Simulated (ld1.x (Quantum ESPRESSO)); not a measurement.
**Scattering properties, PAW potential for Si**

```
Element                 : silicon (Si)
Generator               : ld1.x (Quantum ESPRESSO) 7.5
Type                    : PAW
Functional              : PBE
Relativity              : scalar-relativistic
Frozen core             : [Ne]
Valence charge          : 4
Reference configuration : 3s2 3p1.75 (charge +0.25)
Partial waves           : 3s (bound): rcut 1.10, rcutus 1.45 bohr; 3s channel at -0.55 Ry: rcut 1.10, rcutus 1.45 bohr; 3p (bound): rcut 1.40, rcutus 1.90 bohr; 3p channel at 0.75 Ry: rcut 1.40, rcutus 1.90 bohr; 3d channel at 0.05 Ry: rcut 1.60, rcutus 1.70 bohr
Local potential         : all-electron potential smoothed inside 1.15 bohr (lloc = -2)
Core correction         : a·sin(br)/r model core, default radius (ld1.x builds one for every PAW set, though the input has nlcc=.false.)
Augmentation charge     : PSQ, inside the norm-conserving radii
```

The phase is arctan(r·u′/u) with u = r·R(r), unwrapped; energies in Ry, scanned from -3 to 5 Ry. A pole is an energy at which the radial function vanishes at the test radius. The pseudo phase is shifted by a multiple of π to meet the all-electron one at the reference energy, and phase errors are pseudo minus all-electron; the curves can meet again beyond the range given. Levels narrower than the energy grid can be missing from the lists of poles.

| channel | radius (bohr) | reference energy (Ry) | poles, all-electron | poles, pseudo | unbroken range about the reference energy with phases within 0.05 rad | phase error 1 Ry above the reference energy (rad) |
| --- | --- | --- | --- | --- | --- | --- |
| s | 2.05 | -0.93 | 1.68 | 1.68 | the whole range | -0.000 |
| p | 2.05 | -0.43 | 2.64 | 2.63 | the whole range | +0.000 |
| d | 2.05 | 0.05 | 3.32 | 3.41 | the whole range | +0.005 |

Note: ghost state, extra bound levels that the all-electron valence spectrum of the same l lacks: s at -46.9 eV. A true bound ghost makes a file unfit for plane-wave use.

Phases in the d channel:

```csv
E (Ry),all-electron,pseudo
-3.00,1.292,1.292
-2.52,1.268,1.268
-2.04,1.237,1.237
-1.56,1.196,1.196
-1.08,1.137,1.137
-0.60,1.046,1.046
-0.12,0.887,0.887
0.36,0.560,0.560
0.84,-0.126,-0.123
1.32,-0.850,-0.844
1.80,-1.209,-1.203
2.28,-1.385,-1.378
2.76,-1.488,-1.480
3.24,-1.561,-1.551
3.72,-1.619,-1.605
4.20,-1.671,-1.653
4.68,-1.726,-1.700
```

The calculation behind this took 1.8 s of wall time on one thread (processor not recorded).
